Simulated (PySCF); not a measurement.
Isomers of C6H11FSSi.

All values: PBE0/pcSseg-1 (PySCF) at GFN2-xTB geometries, gas phase, one conformer each.

Question: Rank by HOMO–LUMO gap, highest first.
A. `[F:1][CH2:2][C@@H:3]1[CH2:4][C@@:5]12[CH2:6][C@@H:7]2[S:8][SiH3:9]` with F1–C2–C3–C4 151°, C6–C7–S8–Si9 -159°
B. `[CH3:1][CH2:2][C@@H:3]1[CH2:4][Si@@H:5]([F:6])[CH2:7][C:8]1=[S:9]` with C1–C2–C3–C4 179°, C2–C3–C4–Si5 -85°, C3–C4–Si5–F6 -131°, C4–Si5–C7–C8 -6°, Si5–C7–C8–S9 -147°
C. `[CH3:1][C@@H:2]1[C@H:3]([F:4])[C@:5]12[CH2:6][SiH2:7][CH2:8][S:9]2` with C1–C2–C3–F4 -2°, C2–C3–C5–C6 112°, C3–C5–C6–Si7 104°, C5–C6–Si7–C8 11°
D. `[CH3:1][S:2][SiH2:3][C:4]1=[CH:5][CH2:6][CH2:7][C@H:8]1[F:9]` with C1–S2–Si3–C4 -178°, S2–Si3–C4–C5 7°, C4–C5–C6–C7 -11°, C5–C6–C7–C8 16°, C6–C7–C8–F9 -137°, Si3–C4–C8–C7 -167°
E. `[CH3:1][C:2]#[C:3][Si@@H:4]([F:5])[C@H:6]([CH3:7])[S:8][CH3:9]` with C3–Si4–C6–C7 -72°, Si4–C6–S8–C9 64°
F. `[CH3:1][C@@H:2]1[C@@H:3]([F:4])[C@:5]12[CH2:6][CH2:7][SiH2:8][S:9]2` with C1–C2–C3–F4 137°, C2–C3–C5–C6 114°, C3–C5–C6–C7 89°, C5–C6–C7–Si8 44°

Answer: A (7.02 eV), F (6.80 eV), C (6.49 eV), D (6.28 eV), E (5.93 eV), B (4.24 eV).

Question: Rank by the lowest Hirshfeld charge on any atom, lowest value first.
A. `[CH3:1][CH2:2][C@@H:3]1[CH2:4][Si@@H:5]([F:6])[CH2:7][C:8]1=[S:9]` with C1–C2–C3–C4 179°, C2–C3–C4–Si5 -85°, C3–C4–Si5–F6 -131°, C4–Si5–C7–C8 -6°, Si5–C7–C8–S9 -147°
B. `[CH3:1][S:2][SiH2:3][C:4]1=[CH:5][CH2:6][CH2:7][C@H:8]1[F:9]` with C1–S2–Si3–C4 -178°, S2–Si3–C4–C5 7°, C4–C5–C6–C7 -11°, C5–C6–C7–C8 16°, C6–C7–C8–F9 -137°, Si3–C4–C8–C7 -167°
C. `[CH3:1][C@@H:2]1[C@H:3]([F:4])[C@@:5]12[SiH2:6][CH2:7][CH2:8][S:9]2` with C1–C2–C3–F4 0°, C2–C3–C5–Si6 -112°, C3–C5–Si6–C7 -156°, C5–Si6–C7–C8 -18°
D. `[CH:1]#[C:2][Si@H:3]([F:4])[C:5]([CH3:6])([CH3:7])[CH2:8][SH:9]` with C2–Si3–C5–C6 -177°, Si3–C5–C8–S9 180°, C5–C8–S9–H 73°
E. `[F:1][C@@H:2]1[C@@H:3]([SiH3:4])[C@:5]12[CH2:6][CH2:7][CH2:8][S:9]2` with F1–C2–C3–Si4 140°, C2–C3–C5–C6 111°, C3–C5–C6–C7 180°, C5–C6–C7–C8 -49°

Answer: A (-0.206 e), D (-0.196 e), C (-0.163 e), E (-0.148 e), B (-0.121 e).

Question: Rank by the lowest IAO charge on any atom, highest value first.
A. `[F:1][C@@H:2]1[C@@H:3]([SiH3:4])[C@:5]12[CH2:6][CH2:7][CH2:8][S:9]2` with F1–C2–C3–Si4 140°, C2–C3–C5–C6 111°, C3–C5–C6–C7 180°, C5–C6–C7–C8 -49°
B. `[CH3:1][CH2:2][C@@H:3]1[CH2:4][Si@@H:5]([F:6])[CH2:7][C:8]1=[S:9]` with C1–C2–C3–C4 179°, C2–C3–C4–Si5 -85°, C3–C4–Si5–F6 -131°, C4–Si5–C7–C8 -6°, Si5–C7–C8–S9 -147°
C. `[F:1][CH2:2][C@@H:3]1[CH2:4][C@@:5]12[CH2:6][C@@H:7]2[S:8][SiH3:9]` with F1–C2–C3–C4 151°, C6–C7–S8–Si9 -159°
D. `[CH3:1][S:2][SiH2:3][C:4]1=[CH:5][CH2:6][CH2:7][C@H:8]1[F:9]` with C1–S2–Si3–C4 -178°, S2–Si3–C4–C5 7°, C4–C5–C6–C7 -11°, C5–C6–C7–C8 16°, C6–C7–C8–F9 -137°, Si3–C4–C8–C7 -167°
E. `[CH3:1][C:2]#[C:3][Si@@H:4]([F:5])[C@H:6]([CH3:7])[S:8][CH3:9]` with C3–Si4–C6–C7 -72°, Si4–C6–S8–C9 64°
F. `[CH3:1][C@@H:2]1[C@H:3]([F:4])[C@:5]12[CH2:6][SiH2:7][CH2:8][S:9]2` with C1–C2–C3–F4 -2°, C2–C3–C5–C6 112°, C3–C5–C6–Si7 104°, C5–C6–Si7–C8 11°

Answer: C (-0.335 e), A (-0.442 e), D (-0.498 e), E (-0.538 e), B (-0.591 e), F (-0.632 e).

All values together:

| SMILES | μ (D) | HOMO (eV) | LUMO (eV) | lowest IAO charge (e) | highest IAO charge (e) | lowest Hirshfeld charge (e) | highest Hirshfeld charge (e) |
| --- | --- | --- | --- | --- | --- | --- | --- |
| C[C@@H]1[C@@H](F)[C@]12CC[SiH2]S2 | 3.25 | -6.59 | 0.21 | -0.535 (C) | +0.690 (Si) | -0.157 (C) | +0.323 (Si) |
| C[C@@H]1[C@H](F)[C@]12C[SiH2]CS2 | 0.61 | -6.32 | 0.18 | -0.632 (C) | +0.762 (Si) | -0.169 (C) | +0.349 (Si) |
| F[C@@H]1[C@@H]([SiH3])[C@]12CCCS2 | 1.78 | -6.26 | 0.32 | -0.442 (C) | +0.608 (Si) | -0.148 (C) | +0.306 (Si) |
| CC[C@@H]1C[Si@@H](F)CC1=S | 3.27 | -6.27 | -2.03 | -0.591 (C) | +1.206 (Si) | -0.206 (F) | +0.455 (Si) |
| CS[SiH2]C1=CCC[C@H]1F | 1.09 | -6.72 | -0.44 | -0.498 (C) | +0.696 (Si) | -0.121 (F) | +0.299 (Si) |
| C[C@@H]1[C@H](F)[C@@]12[SiH2]CCS2 | 3.00 | -6.27 | 0.26 | -0.541 (C) | +0.755 (Si) | -0.163 (C) | +0.340 (Si) |
| CC#C[Si@@H](F)[C@H](C)SC | 2.73 | -6.24 | -0.31 | -0.538 (F) | +1.208 (Si) | -0.197 (F) | +0.437 (Si) |
| FC[C@@H]1C[C@@]12C[C@@H]2S[SiH3] | 1.74 | -6.80 | 0.22 | -0.335 (F) | +0.543 (Si) | -0.130 (F) | +0.294 (Si) |
| C#C[Si@H](F)C(C)(C)CS | 1.17 | -6.94 | -0.73 | -0.531 (F) | +1.209 (Si) | -0.196 (F) | +0.454 (Si) |
| C=CC/C=C(/[SiH2]F)SC | 1.84 | -6.35 | -0.53 | -0.538 (F) | +1.087 (Si) | -0.199 (F) | +0.411 (Si) |

Conformers: `[CH3:1][C@@H:2]1[C@@H:3]([F:4])[C@:5]12[CH2:6][CH2:7][SiH2:8][S:9]2` with C1–C2–C3–F4 137°, C2–C3–C5–C6 114°, C3–C5–C6–C7 89°, C5–C6–C7–Si8 44°; `[CH3:1][C@@H:2]1[C@H:3]([F:4])[C@:5]12[CH2:6][SiH2:7][CH2:8][S:9]2` with C1–C2–C3–F4 -2°, C2–C3–C5–C6 112°, C3–C5–C6–Si7 104°, C5–C6–Si7–C8 11°; `[F:1][C@@H:2]1[C@@H:3]([SiH3:4])[C@:5]12[CH2:6][CH2:7][CH2:8][S:9]2` with F1–C2–C3–Si4 140°, C2–C3–C5–C6 111°, C3–C5–C6–C7 180°, C5–C6–C7–C8 -49°; `[CH3:1][CH2:2][C@@H:3]1[CH2:4][Si@@H:5]([F:6])[CH2:7][C:8]1=[S:9]` with C1–C2–C3–C4 179°, C2–C3–C4–Si5 -85°, C3–C4–Si5–F6 -131°, C4–Si5–C7–C8 -6°, Si5–C7–C8–S9 -147°; `[CH3:1][S:2][SiH2:3][C:4]1=[CH:5][CH2:6][CH2:7][C@H:8]1[F:9]` with C1–S2–Si3–C4 -178°, S2–Si3–C4–C5 7°, C4–C5–C6–C7 -11°, C5–C6–C7–C8 16°, C6–C7–C8–F9 -137°, Si3–C4–C8–C7 -167°; `[CH3:1][C@@H:2]1[C@H:3]([F:4])[C@@:5]12[SiH2:6][CH2:7][CH2:8][S:9]2` with C1–C2–C3–F4 0°, C2–C3–C5–Si6 -112°, C3–C5–Si6–C7 -156°, C5–Si6–C7–C8 -18°; `[CH3:1][C:2]#[C:3][Si@@H:4]([F:5])[C@H:6]([CH3:7])[S:8][CH3:9]` with C3–Si4–C6–C7 -72°, Si4–C6–S8–C9 64°; `[F:1][CH2:2][C@@H:3]1[CH2:4][C@@:5]12[CH2:6][C@@H:7]2[S:8][SiH3:9]` with F1–C2–C3–C4 151°, C6–C7–S8–Si9 -159°; `[CH:1]#[C:2][Si@H:3]([F:4])[C:5]([CH3:6])([CH3:7])[CH2:8][SH:9]` with C2–Si3–C5–C6 -177°, Si3–C5–C8–S9 180°, C5–C8–S9–H 73°; `[CH2:1]=[CH:2][CH2:3]/[CH:4]=[C:5](/[SiH2:6][F:7])[S:8][CH3:9]` with C1–C2–C3–C4 126°, C2–C3–C4–C5 135°, C4–C5–Si6–F7 -2°, C4–C5–S8–C9 -157°.

Timing: 10 timed runs behind this (PBE0/pcSseg-1 NMR shielding; inputs of 20 atoms) needed 45 s to 1.8 min of wall time each (median 90 s), on one thread of various Arm Neoverse and Intel Xeon processors. The hosts were shared with other jobs, which can slow a run.
